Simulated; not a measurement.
Reactions of CH5ISi (`[SiH3]CI`).

Computed with an electronic-structure code on PBE0-D4/def2-TZVP structures; ΔE is electronic, products minus reactants. CCSD(T)/CBS adds triple-zeta CCSD(T) − MP2 to the extrapolated MP2 energy (def2 sets, frozen cores). This one scheme is used for every species. DFT in def2-TZVPP. B3LYP here is the variant with VWN-RPA as its local correlation; programs differ in this. def2 core potentials past Kr. For Br, I, Mg outer-core shells are correlated without core-valence functions, which leaves a few kJ/mol of doubt a bond. Scalar relativity is left out up to krypton. One conformer a species, not always the lowest.

```tsv
reaction	PBE-D4 (kJ/mol)	B3LYP-D4 (kJ/mol)
`[SiH3]CI` + `Cl[SiH2]C1BN1` → `[SiH3]C1BN1` + `Cl[SiH2]CI`	3	4
`[SiH3]CI` + `O[SiH2][SiH2]O` → `O[SiH2][SiH2]O[SiH3]` + `CI`	-94	-112
`[SiH3]CI` + `O[SiH2]O` → `O[SiH2]OC[SiH3]` + HI	68	64
`[SiH3]CI` + `OBF` → `FBO[SiH3]` + `CI`	-74	-90
`[SiH3]CI` + `ClCBr` → `Cl[SiH2]CI` + `CBr`	-164	-172
`[SiH3]CI` + `OB1N[SiH2]1` → `[SiH3]OB1N[SiH2]1` + `CI`	-87	-103
`[SiH3]CI` + `BC=C` → `BC(=C)CI` + SiH₄	18	19
`[SiH3]CI` + `[NH2][Mg][OH]` → `[NH2][Mg][O][SiH3]` + `CI`	-113	-127
`[SiH3]CI` + `FCC(F)Cl` → `FC[SiH2]CI` + `FCCl`	-4	-5
`[SiH3]CI` + `OCF` → `FCOC[SiH3]` + HI	51	49
```

Problem. Give the CCSD(T)/CBS values in the same order. (Estimate.)

Solution. Computed: 4, -104, 80, -86, -175, -98, 23, -126, -1, 62 kJ/mol.

Largest T1 diagnostic: 0.014, for `[SiH3]C1BN1`.

Wall-clock times of runs on species here (2 to 13 atoms): PBE-D4/def2-TZVPP single point (26 runs), 0.4 to 4.3 s each; PBE0-D4/def2-TZVP vibrational analysis (19 runs), 3.6 s to 4 min each. They ran on 2 to 4 threads of various AMD EPYC, Arm Neoverse and Intel Xeon processors (where recorded). Some hosts were shared with other jobs. The program was a development build.
